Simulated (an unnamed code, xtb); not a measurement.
Isomers of C5H8P2Si in order of energy

4 gas-phase structures of C5H8P2Si, from a drawn sample of its isomers (lower ones may exist). Each was relaxed with GFN2-xTB:

A. `CC1=CP=CP=C1[SiH3]`, a singlet
B. `CC1=CP=C([SiH3])P=C1`, a singlet
C. `CC1=PC=CP=C1[SiH3]`, a singlet
D. `CC1=PC=C([SiH3])P=C1`, a singlet

Question: Estimate their order in r2SCAN-D4/def2-SVP energy at these geometries, lowest first.

Answer: Calculated order at r2SCAN-D4/def2-SVP: B (0.0), A (2.2), D (4.7), C (4.9) kcal/mol. Less than 1 kcal/mol parts D and C, so the order within that pair means little.

Energies above the lowest of each column, in kcal/mol; the last columns are at B3LYP/def2-SVP geometries:

```tsv
structure	GFN2-xTB	HF/STO-3G	r2SCAN-D4/def2-SVP	B3LYP/def2-SVP	CCSD(T)/def2-SVP + ΔMP2/def2-TZVPP
B	0.8	2.3	0.0	0.0	0.0
A	0.0	3.1	2.2	2.7	2.2
D	0.0	0.0	4.7	3.9	5.2
C	0.5	2.2	4.9	5.2	5.7
```

CCSD(T)/def2-SVP + ΔMP2/def2-TZVPP puts B lowest; GFN2-xTB picks A, HF/STO-3G picks D. Some further structures that were screened fall inside this span and aren't listed. B keeps a small imaginary mode. ΔMP2 is the change of the MP2 energy from the smaller to the larger basis.

Over these structures GFN2-xTB departs from r2SCAN-D4/def2-SVP by 1.9 kcal/mol on average once a common shift is removed. The r2SCAN-D4/def2-SVP energy: about 2.7 s on a shared host (unnamed code).

Hardware for the timed runs behind this: 4 threads of Arm Neoverse V1. The machines were shared, and the unnamed code was a development build.
